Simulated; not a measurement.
Input:

Input:
```yaml
crystal:
  periodic: [false, false, false]
  atoms:
    - {symbol: Y, position_ang: [0.27805011, 0.16573761, 0.05928043]}
    - {symbol: F, position_ang: [-1.03189510, 0.77800633, -1.29326829]}
    - {symbol: F, position_ang: [-0.17298869, -1.49620264, 1.03638641]}
basis:
  gaussian:
    orbitals: def2-TZVPP
hamiltonian:
  xc: pbe
magnetization: {spin_polarized: true, initial_magnetization: 1}
correlation: {method: rpa, electrons: outside_noble_gas}
```

Task: Predict the final energy.

Result: -237.82172 Eh (RPA@PBE/def2-TZVPP). The basis has 118 functions.

The spin state was set by rule; other spins were not relaxed.
